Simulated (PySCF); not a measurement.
Electron correlation in Ra (radium, neutral)

[Rn] 6d1 7s1, high-spin 3D determinant (an excited configuration). All numbers are calculated (PySCF 2.14, scalar relativity by spin-free X2C-1e, in aug-cc-pVDZ-X2C). Frozen: [Rn]; 2 electrons correlated.

Total MP2 correlation energy: -0.45 mhartree.

Same-spin part -0.45 and opposite-spin part 0.00 mhartree; SCS-MP2 scales them by 1/3 and 6/5 to -0.15 mhartree.
